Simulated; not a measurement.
cis-PdBr2(CNMe)2 (C₄H₆Br₂N₂Pd). The state is a singlet with charge 0. Geometry PBE0-D4/def2-SVP.

```xyz
15

Pd    0.3422   -1.5923   -0.4013
Br   -0.8846   -3.6796   -0.0542
Br    2.2366   -2.6440   -1.5355
C     1.3662    0.0136   -0.7146
N     2.0288    0.9437   -0.9360
C     2.9418    1.9561   -1.2787
H     3.7898    1.5127   -1.8203
H     3.3118    2.4520   -0.3703
H     2.4526    2.7026   -1.9202
C    -1.1857   -0.8375    0.5049
N    -2.1314   -0.4469    1.0586
C    -3.3291   -0.1519    1.7330
H    -3.9036   -1.0787    1.8746
H    -3.9268    0.5591    1.1454
H    -3.1085    0.2910    2.7145
```

In the def2 sets Pd takes a core potential; there is no spin–orbit coupling. HSE06 is defined as in plane-wave codes, on full-range PBE exchange.

(1) Estimate the orbital energies around the gap (eV) with PBE-D4/def2-SVP, r2SCAN-D4/def2-TZVP, PBE0-D4/def2-SVP, PBE0-D4/def2-TZVP, HSE06-D4/def2-TZVP.

## Answers

(1) 
| orbital | PBE-D4/def2-SVP | r2SCAN-D4/def2-TZVP | PBE0-D4/def2-SVP | PBE0-D4/def2-TZVP | HSE06-D4/def2-TZVP |
| --- | --- | --- | --- | --- | --- |
| HOMO−13 | -9.87 | -10.31 | -11.58 | -11.61 | -11.19 |
| HOMO−12 | -9.45 | -9.87 | -11.10 | -11.11 | -10.70 |
| HOMO−11 | -9.44 | -9.86 | -11.07 | -11.08 | -10.66 |
| HOMO−10 | -9.24 | -9.63 | -10.81 | -10.82 | -10.40 |
| HOMO−9 | -7.82 | -8.25 | -9.44 | -9.50 | -9.09 |
| HOMO−8 | -7.43 | -7.89 | -8.99 | -9.08 | -8.67 |
| HOMO−7 | -7.34 | -7.78 | -8.91 | -9.02 | -8.61 |
| HOMO−6 | -7.25 | -7.72 | -8.57 | -8.70 | -8.31 |
| HOMO−5 | -6.99 | -7.47 | -8.29 | -8.42 | -8.02 |
| HOMO−4 | -6.14 | -6.59 | -7.59 | -7.73 | -7.33 |
| HOMO−3 | -5.49 | -5.99 | -6.70 | -6.89 | -6.49 |
| HOMO−2 | -5.26 | -5.77 | -6.47 | -6.67 | -6.27 |
| HOMO−1 | -5.09 | -5.61 | -6.28 | -6.49 | -6.10 |
| HOMO | -5.07 | -5.59 | -6.24 | -6.45 | -6.06 |
| LUMO | -2.49 | -2.71 | -1.65 | -1.81 | -2.18 |
| LUMO+1 | -1.83 | -1.87 | -1.05 | -1.19 | -1.55 |
| LUMO+2 | -1.17 | -1.09 | -0.28 | -0.35 | -0.73 |
| LUMO+3 | -1.02 | -0.92 | -0.01 | -0.13 | -0.51 |
| LUMO+4 | -0.91 | -0.80 | 0.06 | -0.02 | -0.40 |
| LUMO+5 | 0.09 | 0.42 | 0.76 | 0.33 | -0.02 |

Timing: 5 timed runs behind this (inputs of 15 atoms) needed 1.9 to 12 s of wall time each (median 6 s), on 4 threads of AMD EPYC 9R45. For example: PBE-D4/def2-SVP single point, 1.9 s; PBE0-D4/def2-SVP single point, 3.6 s; r2SCAN-D4/def2-TZVP single point, 6 s; PBE0-D4/def2-TZVP single point, 12 s. Launch command: `dft run in.yaml --threads 4 --pin off --events-out ev --progress --plain --max-ram 8704MiB`. The times give a sense of scale, and aren't a controlled comparison. The hosts were shared, and the program was a development build.
